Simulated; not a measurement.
Calculated with an electronic-structure code (gas phase, PBE0-D4/def2-TZVP geometries, no zero-point term in ΔE). CCSD(T)/CBS adds triple-zeta CCSD(T) − MP2 to the extrapolated MP2 energy (def2 sets, frozen cores). DFT in def2-TZVPP. HSE06 is defined as in plane-wave codes. Elements past krypton have def2 core potentials. For In outer-core shells are correlated without core-valence functions, which leaves a few kJ/mol of doubt a bond. Each species was taken in one conformer, which may not be the lowest.

Consider the ligand exchange at the Si–C bond: `CNC(=O)[SiH3]` + `[NH2][In]([NH2])[OH]` → `[NH2][In]([NH2])[O][SiH3]` + `CNC=O`.

`CNC(=O)[SiH3]`:

Z-matrix (Å, degrees):
```
C
N 1 1.443
H 1 1.093 2 111.2
H 1 1.093 2 111.2 3 121.5
H 1 1.089 2 107.5 3 -119.2
C 2 1.355 1 122.9 3 119.0
H 2 1.005 1 119.1 3 -61.0
Si 6 1.918 2 118.1 1 180.0
O 6 1.219 2 123.5 1 -0.0
H 8 1.482 6 108.0 2 -120.4
H 8 1.482 6 108.0 2 120.3
H 8 1.492 6 111.4 2 -0.0
```

`[NH2][In]([NH2])[OH]`:

Z-matrix (Å, degrees):
```
N
In 1 2.022
H 1 1.010 2 116.2
H 1 1.010 2 115.5 3 128.6
N 2 2.014 1 126.9 3 31.6
O 2 1.990 1 118.4 3 -160.6
H 5 1.010 2 116.8 1 -39.6
H 5 1.011 2 114.4 1 -168.2
H 6 0.959 2 113.4 1 -0.4
```

`[NH2][In]([NH2])[O][SiH3]`:

Z-matrix (Å, degrees):
```
Si
O 1 1.620
H 1 1.499 2 111.7
H 1 1.491 2 111.3 3 119.9
H 1 1.490 2 110.8 3 -119.7
In 2 1.993 1 135.9 3 -8.5
N 6 2.010 2 114.4 1 -7.4
N 6 2.006 2 112.2 1 173.0
H 7 1.011 6 114.0 2 23.2
H 7 1.010 6 116.7 2 151.7
H 8 1.010 6 116.7 2 150.8
H 8 1.011 6 113.9 2 22.4
```

`CNC=O`:

Cartesian coordinates in Å:
```
C -0.422 0.556 -0.871
N -0.160 -0.527 0.043
C 0.652 -0.404 1.114
O 1.246 0.600 1.433
H -0.113 0.301 -1.887
H -1.482 0.823 -0.879
H 0.154 1.416 -0.533
H -0.598 -1.419 -0.111
H 0.723 -1.346 1.691
```

| level | ΔE (kJ/mol) |
| --- | --- |
| PBE0-D4 | -117.7 |
| HSE06-D4 | -117.6 |
| ωB97M-V | -125.2 |
| PBE-QIDH | -128.6 |
| r2SCAN0 | -129.1 |
| RPA@PBE/def2-TZVPP | -126.5 |
| HF/def2-TZVPP | -155.7 |
| CCSD/CBS(def2) | -131.1 |

Q: What does CCSD(T)/CBS give? (Estimate.)

A: the program gave: -126.3 kJ/mol. The listed levels differ from it by 8.6, 8.7, 1.1, -2.3, -2.8, -0.2, -29.4, -4.8 kJ/mol.

Q: What do rigid-rotor, harmonic-oscillator terms from PBE0-D4/def2-TZVP frequencies (298.15 K, 1 bar) make of the CCSD(T)/CBS value? (Estimate.)

A: The calculation gave: ΔZPE = +4.0 kJ/mol, ΔH = -122.7 kJ/mol, ΔS = 8 J/(mol·K), ΔG = -125.0 kJ/mol.

Largest T1 diagnostic among the species: 0.016.

From BLYP to BHLYP (50 % exact exchange), in def2-TZVPP and without D4, ΔE moves by −23.5 kJ/mol. In def2-TZVPP, CCSD(T) changes the Hartree–Fock value by +27.5 kJ/mol (the triples alone add +4.9 kJ/mol) and MP2 changes it by +24.5 kJ/mol.

CCSD(T)/CBS has its own doubt, a few kJ/mol and more with outer-core shells, so smaller differences from it don't rank the levels.

Wall times of runs on species here (9 to 12 atoms): PBE0-D4/def2-TZVPP single point (4 runs), 2.5 to 11 s each; B97M-V/def2-TZVPP single point (4 runs), 7.5 to 22 s each; wB97M-V/def2-TZVPP single point (4 runs), 9.5 to 34 s each; PBE0-D4/def2-TZVP relaxation (4 runs), 16 s to 1.9 min each; PBE0-D4/def2-TZVP vibrational analysis (4 runs), 94 s to 7.2 min each; CCSD(T)/def2-TZVPP single point (4 runs), 67 s to 5.4 min each. They ran on 2 to 4 threads of various AMD EPYC, Arm Neoverse and Intel Xeon processors. The hosts were shared, so the times are rough. The program was a development build.
